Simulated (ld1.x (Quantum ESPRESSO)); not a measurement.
**hafnium (Hf) PAW: all-electron and pseudo phase curves**

ld1.x (Quantum ESPRESSO) 7.5 input, shortened:

```
&input
   title='Hf', zed=72., rel=1, dft='PBE', iswitch=3,
   config='[Xe] 4f14 5d2 5f-2 6s0 6p0'
 /
 &inputp
   pseudotype=3, lpaw=.true., tm=.true., lloc=-2, rcloc=2.25,
   nlcc=.true., new_core_ps=.true., rcore=2.00,
   which_augfun='BESSEL', rmatch_augfun=2.15
 /
7
6S  1  0   0.00   0.00  1.90  2.35  0.0
6S  1  0   0.00  -1.00  1.90  2.35  0.0
6P  2  1   0.00   0.00  1.90  2.60  0.0
6P  2  1   0.00   0.05  1.90  2.60  0.0
5D  3  2   2.00   0.00  2.25  2.40  0.0
5D  3  2   0.00   0.75  2.25  2.40  0.0
5F  4  3  -2.00   0.05  2.10  2.40  0.0
 &test
   configts(1)='5d2 6s0 6p0'
 /
```

The phase is arctan(r·u′/u) with u = r·R(r), unwrapped; energies in Ry, scanned from -3 to 5 Ry. A pole is an energy at which the radial function vanishes at the test radius. The pseudo phase is shifted by a multiple of π to meet the all-electron one at the reference energy, and phase errors are pseudo minus all-electron; the curves can meet again beyond the range given. Levels narrower than the energy grid can be missing from the lists of poles.

A narrow feature of the pseudo curve, probably an extra level, lies near -1.08 Ry in the s channel; the grid steps over it, so the window and error are not given (n/a).

```csv
channel,radius (bohr),reference energy (Ry),"poles, all-electron","poles, pseudo",unbroken range about the reference energy with phases within 0.05 rad,phase error 1 Ry above the reference energy (rad)
s,2.83,-1.29,0.80,0.90,n/a,n/a
p,2.83,-0.88,2.28,"-2.60, 2.37",-2.4 to 4.4,+0.000
d,2.83,-1.23,"-0.69, 4.86","-0.69, 4.74",the whole range,-0.000
f,2.83,0.05,"-2.34, 2.42","1.27, 4.41",-2.3 to 0.5,-0.209
```

Note: ghost state, extra bound levels that the all-electron valence spectrum of the same l lacks: p at -35.8 eV (s not tested). A true bound ghost makes a file unfit for plane-wave use. Its overlap operator is not positive definite in a basis up to 400 Ry (lowest eigenvalue s -0.10), so the file is unfit for use: the generalised eigenproblem breaks down once the basis is large enough, and its test numbers describe a broken file.

Phases in the s channel:

```json
{"E (Ry)": "-3.00", "all-electron": "1.240", "pseudo": "1.239"}
{"E (Ry)": "-2.52", "all-electron": "1.152", "pseudo": "1.151"}
{"E (Ry)": "-2.04", "all-electron": "0.965", "pseudo": "0.965"}
{"E (Ry)": "-1.56", "all-electron": "0.410", "pseudo": "0.410"}
{"E (Ry)": "-1.08", "all-electron": "-0.748", "pseudo": "-0.748"}
{"E (Ry)": "-0.60", "all-electron": "-1.249", "pseudo": "-1.246"}
{"E (Ry)": "-0.12", "all-electron": "-1.426", "pseudo": "-1.422"}
{"E (Ry)": "0.36", "all-electron": "-1.516", "pseudo": "-1.510"}
{"E (Ry)": "0.84", "all-electron": "-1.575", "pseudo": "-1.565"}
{"E (Ry)": "1.32", "all-electron": "-1.621", "pseudo": "-1.606"}
{"E (Ry)": "1.80", "all-electron": "-1.664", "pseudo": "-1.641"}
{"E (Ry)": "2.28", "all-electron": "-1.709", "pseudo": "-1.673"}
{"E (Ry)": "2.76", "all-electron": "-1.766", "pseudo": "-1.706"}
{"E (Ry)": "3.24", "all-electron": "-1.852", "pseudo": "-1.745"}
{"E (Ry)": "3.72", "all-electron": "-2.016", "pseudo": "-1.793"}
{"E (Ry)": "4.20", "all-electron": "-2.462", "pseudo": "-1.859"}
{"E (Ry)": "4.68", "all-electron": "-3.603", "pseudo": "-1.964"}
```

Cost: the run behind this took 1.4 s of wall time on one thread (processor not recorded).
